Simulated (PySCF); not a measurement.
## Solvent effects on NMR parameters

Bonds (- single, = double, # triple, : aromatic): C1-C2, C2-C3, C2-O4, O4-Si5, Si5-Si6, Si6-Si7, Si6-Si8. C1 carries H9, H10, H11; C2 carries H12; C3 carries H13, H14, H15; Si5 carries H16, H17; Si6 carries H18; Si7 carries H19, H20, H21; Si8 carries H22, H23, H24.

GIAO PBE0/pcSseg-1 in PySCF 2.14 on one PBE0-D3(BJ)/def2-SVP conformer, non-relativistic, equivalent nuclei averaged. Solvents enter as an IEF-PCM continuum (cyclohexane with ε = 2.0, methanol with ε = 32.6) around the gas-phase geometry. Shifts are referred to TMS computed in the same medium.

In cyclohexane, δ in ppm: C2 72.6, C1/C3 25.8, Si5 -16.8, Si7/Si8 -101.8, Si6 -132.9, H16/H17 5.31, H19/H20/H21/H22/H23/H24 3.69, H12 3.66, H18 3.00, H9/H10/H11/H13/H14/H15 1.18. Dipole moment 1.58 D.

Question: How does each δ change in the more polar medium?

Answer: 
```
                  atoms                            environment  Δδ, methanol
                     C2                     sp3 CH bonded to O          +0.6
                  C1/C3                          methyl carbon          +0.3
                    Si5           silicon bonded to O, Si, 2 H          +0.4
                Si7/Si8              silicon bonded to Si, 3 H          +0.1
                    Si6              silicon bonded to 3 Si, H          +0.4
                H16/H17  hydrogen on a silicon bonded to O, Si         -0.02
H19/H20/H21/H22/H23/H24     hydrogen on a silicon bonded to Si         -0.04
                    H12      hydrogen on an sp3 CH bonded to O         +0.09
                    H18   hydrogen on a silicon bonded to 3 Si         +0.03
 H9/H10/H11/H13/H14/H15            hydrogen on a methyl carbon          0.00
```

Changes are relative to cyclohexane. The dipole moment becomes 1.81 D in methanol.

Question: Which nuclei move most (in ppm), and what does the model miss?

Answer: C2 (sp3 CH bonded to O, +0.6 ppm) in methanol. A continuum only polarises the solute; specific hydrogen bonds, the anisotropy of aromatic solvents and changes of geometry or conformer are outside it.

Time and hardware: of two timed runs behind this (PBE0/pcSseg-1 NMR shielding; inputs of 24 atoms), the shorter took 54 s of wall time and the longer 57 s, on one thread of Arm Neoverse V1. The hosts were shared with other jobs, which can slow a run.
